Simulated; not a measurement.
The mendelevium ion Md+ inside a hard spherical wall (all orbitals vanish at R), configuration held at [Rn] 5f13 7s1 and not refilled when levels cross. Method: scalar-relativistic Kohn-Sham, LDA (Slater exchange, Perdew-Wang correlation), spin-polarised, spherical densities, point nucleus; open shells are filled with parallel spins first (spin-orbit coupling, left out, can overturn this in heavy ions); computed with a radial shooting solver on a logarithmic mesh with Libxc functionals. Eigenvalues in eV for spin up, with the zero of energy where the potential of the charges vanishes at infinity; a dash marks a level that is unbound or too diffuse for the functional's potential to be trusted. A positive occupied level is held by the wall or, in an anion where self-interaction has pushed it up, behind a barrier. The pressure on the wall is -dE/dV.

R (bohr),E (hartree),kinetic (hartree),e(6s),e(6p),e(5f),e(7s),"e(6d, empty)","e(7p, empty)",pressure (GPa)
free,-35636.5631,44054.336,-69.590,-32.721,-12.810,-10.315,-6.682,-5.486,0
10,-35636.5630,44054.337,-69.583,-32.714,-12.803,-10.308,-6.671,-5.412,0.00330
6,-35636.5404,44054.514,-69.054,-32.216,-12.278,-9.420,-5.892,-2.738,1.87
4,-35636.2351,44056.178,-66.250,-29.650,-9.335,-1.490,-1.027,12.262,72.2
2.5,-35631.5411,44078.399,-47.848,-8.958,11.664,62.657,32.597,101.68,4140
2,-35620.1203,44125.751,-19.278,28.163,41.558,164.60,86.276,226.63,24600
1.5,-35568.9243,44317.840,84.018,163.90,125.99,477.95,262.01,587.26,222000

Cost: 7 timed runs behind this took 0.46 to 0.6 s of wall time each (median 0.5 s), on one thread (processor not recorded).
